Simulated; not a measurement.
Results of a calculation; reference values are marked as such.
Ionisation ladder of iodine, from I XXIII to I XLIV. Each ion is in the ground configuration listed by NIST, and IE = E(next ion) - E(this ion). Level of theory: Dirac Kohn-Sham, relativistic LDA (MacDonald-Vosko exchange, VWN5 correlation), spin-unpolarised, spherical densities, finite nucleus; open shells fill j = l - 1/2 first; Fermi nuclear charge, rms radius 4.75 fm (a radial shooting solver on a logarithmic mesh with Libxc functionals).

I XXIII: configuration [Ar] 3d10 4s2 4p1; E (hartree) -6887.31702; IE, Delta-SCF (eV) 685.65; <r> HOMO (bohr) 0.662; IE, NIST (eV) 683; kind theory; error (eV) +2.6
I XXIV: configuration [Ar] 3d10 4s2; E (hartree) -6862.11999; IE, Delta-SCF (eV) 768.87; <r> HOMO (bohr) 0.650; IE, NIST (eV) 762; kind theory; error (eV) +6.9
I XXV: configuration [Ar] 3d10 4s1; E (hartree) -6833.86439; IE, Delta-SCF (eV) 802.58; <r> HOMO (bohr) 0.644; IE, NIST (eV) 800.8; kind semi-emp.; error (eV) +1.8
I XXVI: configuration [Ar] 3d10; E (hartree) -6804.37030; IE, Delta-SCF (eV) 1397.1; <r> HOMO (bohr) 0.281; IE, NIST (eV) 1397; kind theory; error (eV) +0.1
I XXVII: configuration [Ar] 3d9; E (hartree) -6753.02705; IE, Delta-SCF (eV) 1476.3; <r> HOMO (bohr) 0.277; IE, NIST (eV) 1472; kind theory; error (eV) +4.3
I XXVIII: configuration [Ar] 3d8; E (hartree) -6698.77425; IE, Delta-SCF (eV) 1557.0; <r> HOMO (bohr) 0.274; IE, NIST (eV) 1553; kind theory; error (eV) +4.0
I XXIX: configuration [Ar] 3d7; E (hartree) -6641.55477; IE, Delta-SCF (eV) 1639.3; <r> HOMO (bohr) 0.270; IE, NIST (eV) 1639; kind theory; error (eV) +0.3
I XXX: configuration [Ar] 3d6; E (hartree) -6581.31215; IE, Delta-SCF (eV) 1723.1; <r> HOMO (bohr) 0.267; IE, NIST (eV) 1720; kind theory; error (eV) +3.1
I XXXI: configuration [Ar] 3d5; E (hartree) -6517.99071; IE, Delta-SCF (eV) 1808.3; <r> HOMO (bohr) 0.264; IE, NIST (eV) 1812; kind theory; error (eV) -3.7
I XXXII: configuration [Ar] 3d4; E (hartree) -6451.53552; IE, Delta-SCF (eV) 1910.5; <r> HOMO (bohr) 0.258; IE, NIST (eV) 1911; kind theory; error (eV) -0.5
I XXXIII: configuration [Ar] 3d3; E (hartree) -6381.32462; IE, Delta-SCF (eV) 1999.6; <r> HOMO (bohr) 0.255; IE, NIST (eV) 1999; kind theory; error (eV) +0.6
I XXXIV: configuration [Ar] 3d2; E (hartree) -6307.84003; IE, Delta-SCF (eV) 2090.1; <r> HOMO (bohr) 0.252; IE, NIST (eV) 2093; kind theory; error (eV) -2.9
I XXXV: configuration [Ar] 3d1; E (hartree) -6231.02871; IE, Delta-SCF (eV) 2182.1; <r> HOMO (bohr) 0.249; IE, NIST (eV) 2181; kind theory; error (eV) +1.1
I XXXVI: configuration [Ar]; E (hartree) -6150.83894; IE, Delta-SCF (eV) 2431.9; <r> HOMO (bohr) 0.282; IE, NIST (eV) 2431; kind theory; error (eV) +0.9
I XXXVII: configuration [Ne] 3s2 3p5; E (hartree) -6061.46645; IE, Delta-SCF (eV) 2513.9; <r> HOMO (bohr) 0.280; IE, NIST (eV) 2510; kind theory; error (eV) +3.9
I XXXVIII: configuration [Ne] 3s2 3p4; E (hartree) -5969.08174; IE, Delta-SCF (eV) 2596.5; <r> HOMO (bohr) 0.278; IE, NIST (eV) 2598; kind theory; error (eV) -1.5
I XXXIX: configuration [Ne] 3s2 3p3; E (hartree) -5873.66211; IE, Delta-SCF (eV) 2679.6; <r> HOMO (bohr) 0.276; IE, NIST (eV) 2680; kind theory; error (eV) -0.4
I XL: configuration [Ne] 3s2 3p2; E (hartree) -5775.18826; IE, Delta-SCF (eV) 2841.2; <r> HOMO (bohr) 0.266; IE, NIST (eV) 2836; kind theory; error (eV) +5.2
I XLI: configuration [Ne] 3s2 3p1; E (hartree) -5670.77454; IE, Delta-SCF (eV) 2927.5; <r> HOMO (bohr) 0.264; IE, NIST (eV) 2926; kind theory; error (eV) +1.5
I XLII: configuration [Ne] 3s2; E (hartree) -5563.18953; IE, Delta-SCF (eV) 3104.2; <r> HOMO (bohr) 0.277; IE, NIST (eV) 3096; kind theory; error (eV) +8.2
I XLIII: configuration [Ne] 3s1; E (hartree) -5449.11209; IE, Delta-SCF (eV) 3181.8; <r> HOMO (bohr) 0.276; IE, NIST (eV) 3185.5; kind semi-emp.; error (eV) -3.7
I XLIV: configuration [Ne]; E (hartree) -5332.18458; IE, Delta-SCF (eV) 7336.1; <r> HOMO (bohr) 0.102; IE, NIST (eV) 7337; kind theory; error (eV) -0.9

Reference values: NIST Atomic Spectra Database (exp. = measured, semi-emp. = semi-empirical, theory = theoretical value adopted there). The ionisation energy per charge of the ion left behind rises most, in proportion, at I XLIV ([Ne]), from 73.994 to 166.73 eV. Spin polarisation and multiplet splitting are left out, so open shells lie too high by an amount that depends on their filling.

Beside tabulated values, note that spin-unpolarised runs miss the spin-polarisation part of the exchange energy of open shells.

Time and hardware: 23 timed runs behind this took 0.04 to 0.09 s of wall time each (median 0.07 s), on one thread (processor not recorded).
